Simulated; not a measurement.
This geometry of C$_{2}$H$_{10}$OSi$_{3}$ (16 atoms, charge 0, multiplicity 1) is a first-order saddle point.

Level of theory: RKS B3LYP-D4/6-31G.

```xyz
16
Properties=species:S:1:pos:R:3
C -0.192 -2.319 0.004
C 0.212 -1.206 0.634
Si 1.070 -1.172 2.350
O 0.064 0.087 0.128
Si -0.652 0.560 -1.412
Si -0.461 2.905 -1.385
H -0.045 -3.293 0.456
H -0.676 -2.312 -0.970
H 0.182 -1.791 3.393
H 1.371 0.243 2.728
H 2.349 -1.963 2.312
H -2.080 0.082 -1.482
H 0.102 -0.086 -2.546
H 0.981 3.304 -1.276
H -1.025 3.467 -2.661
H -1.225 3.473 -0.227
```

Q: Which two structures does it join? (They come from a converged band through this point; their orientation in space is the band's.)

A: No bond is made or broken. The dihedral O4–C2–Si3–H9 goes from 60 to -180°. The two ends are copies of one structure, up to a mirror image or an exchange of like atoms.

First end point:

```xyz
16
Properties=species:S:1:pos:R:3
C 0.415 -2.288 -0.293
C 0.513 -1.199 0.484
Si 1.316 -1.147 2.214
O 0.038 0.069 0.144
Si -0.767 0.554 -1.348
Si -1.179 2.847 -1.018
H 0.808 -3.240 0.044
H -0.052 -2.280 -1.275
H 0.304 -0.718 3.234
H 2.451 -0.166 2.219
H 1.833 -2.514 2.563
H -2.026 -0.253 -1.536
H 0.135 0.277 -2.524
H 0.114 3.573 -0.789
H -1.847 3.417 -2.239
H -2.081 3.045 0.165
```

Last end point:

```xyz
16
Properties=species:S:1:pos:R:3
C -0.281 -2.327 0.041
C 0.158 -1.217 0.655
Si 1.002 -1.164 2.365
O 0.064 0.074 0.132
Si -0.613 0.559 -1.423
Si -0.335 2.896 -1.423
H -0.172 -3.295 0.514
H -0.760 -2.319 -0.935
H 1.104 -2.558 2.912
H 0.198 -0.315 3.305
H 2.375 -0.573 2.238
H -2.057 0.135 -1.506
H 0.131 -0.129 -2.538
H 1.120 3.241 -1.309
H -0.871 3.463 -2.709
H -1.086 3.504 -0.276
```

Q: How far does it lie above each of them?

A: 0.087 eV above the first and 0.087 eV above the second. This is the barrier of this one path; another mechanism may lie lower. Limits of this set-up: no polarisation functions.

Time of the run: 5.7 min on 1 thread of Arm Neoverse V1, with other jobs on the host, peak memory 0.23 GiB.
